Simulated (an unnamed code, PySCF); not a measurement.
CH₉ClN₂Si₂, singlet, at a GFN2-xTB geometry. Base run: CASSCF(6,4)/STO-3G run with PySCF.

Here is a job for PySCF.
```python
from pyscf import gto, scf, mcscf
import numpy

mol = gto.M(
    atom='''
Si    1.54364786    0.31062309    0.03015597
Cl    1.62352620   -1.32654502   -1.12062222
N    -0.09312222    0.54538954    0.50501540
C    -0.31471687    1.58450572    1.49447179
Si   -1.45378536   -0.32276313   -0.17034426
N    -2.86464031    0.41840077    0.48834220
H     2.05144683    1.43842645   -0.75600351
H     2.36685051    0.08409681    1.21799463
H    -0.31187669    2.57465974    1.02954696
H    -1.27020534    1.43046401    1.98698741
H     0.47336815    1.56693419    2.24755006
H    -1.48508811   -1.69639551    0.32906486
H    -1.34499338   -0.25231068   -1.63265415
H    -3.73113103   -0.07692705    0.36159263
H    -3.01375268    1.39871164    0.30880098
''',
    basis='sto-3g',
    verbose=4,
)

mf = scf.RHF(mol)
mf.kernel()
mc = mcscf.CASSCF(mf, 4, 6)
mc.fix_spin_(ss=0.0)
mc.kernel()
occ = numpy.linalg.eigvalsh(mc.fcisolver.make_rdm1(mc.ci, mc.ncas, mc.nelecas))[::-1]
ss = mc.fcisolver.spin_square(mc.ci, mc.ncas, mc.nelecas)[0]
print('natural occupations', occ.round(4), ' <S^2>', round(ss, 4))
```

Programs used: unnamed code, PySCF; a row that names a program was run with it.

Each row names what was changed in the base input (with any setting that the change needs).

| change | ΔE vs base (kcal/mol) | natural occupations | <S^2> of the state |
|---|---|---|---|
| base | 0.000 | 2.00 2.00 1.98 0.02 | 0.00 |
| correction = SC-NEVPT2 | -133.5 | 2.00 2.00 1.98 0.02 | 0.00 |
| code = unnamed | 0.020 | - | - |
| active space = 4 electrons, 5 orbitals | [?] | [?] | 0.00 |
| active space = 6 electrons, 5 orbitals | -10.57 | 2.00 1.99 1.98 0.02 0.02 | 0.00 |
| code = unnamed; correction = SC-NEVPT2, all electrons | -133.6 | - | - |
| active space = 4 electrons, 4 orbitals | -10.17 | 1.99 1.98 0.02 0.02 | 0.00 |
| fix_spin_ = off | 0.000 | 2.00 2.00 1.98 0.02 | 0.00 |
| state_average = 2 states | [?] | - | - |
| solver = newton | 0.000 | 2.00 2.00 1.98 0.02 | 0.00 |
| orbitals = fixed (CASCI); correction = SC-NEVPT2 | [?] | [?] | 0.00 |

Task: Some entries are withheld; supply them.

Result: 
- active space = 4 electrons, 5 orbitals, ΔE vs base (kcal/mol): -6.71 (this run ended in a higher local minimum: 4 electrons in 4 orbitals already give -10.17, and with the best orbitals an added orbital cannot raise the energy)
- active space = 4 electrons, 5 orbitals, natural occupations: 1.99 1.98 0.02 0.01 0.00
- state_average = 2 states, ΔE vs base (kcal/mol): 8.40
- orbitals = fixed (CASCI); correction = SC-NEVPT2, ΔE vs base (kcal/mol): -131.9
- orbitals = fixed (CASCI); correction = SC-NEVPT2, natural occupations: 2.00 2.00 2.00 0.00

Active orbitals are taken around the Fermi level unless the row says otherwise; CASSCF can end in different local minima, and two programs can end on different orbitals. State-averaged rows give the lowest state.
